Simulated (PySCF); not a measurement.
## How the electrostatic solvation energy scales with the dielectric constant

System: H$_{4}$GaN, singlet, geometry from GFN2-xTB (such geometries of metal compounds can be far from the true shape). Level: PySCF with HF/6-31G*. Sums are taken with unrounded values, so a last digit can differ.

IEF-PCM at a fixed geometry gives E(solvent) - E(gas) = -3.75 kcal/mol in dimethylsulfoxide (ε = 46.826). Other solvents: tetrahydrofuran (ε = 7.4257), chloroform (ε = 4.7113), n-hexane (ε = 1.8819).

**Question.** Estimate the other solvents by scaling with f(ε) = (ε - 1)/(2ε + 1) (Onsager, for a dipole).

**Answer.** f = 0.4842 for dimethylsulfoxide; each estimate is -3.75 × f(ε)/0.4842.
| solvent | f(ε) | estimate (kcal/mol) | IEF-PCM run (kcal/mol) |
|---|---|---|---|
| tetrahydrofuran | 0.4054 | -3.14 | -3.09 |
| chloroform | 0.3561 | -2.76 | -2.69 |
| n-hexane | 0.1851 | -1.44 | -1.35 |
The scaling leaves out higher multipoles, the cavity's shape and the solute's polarisation. Cavity and dispersion terms are in neither column.
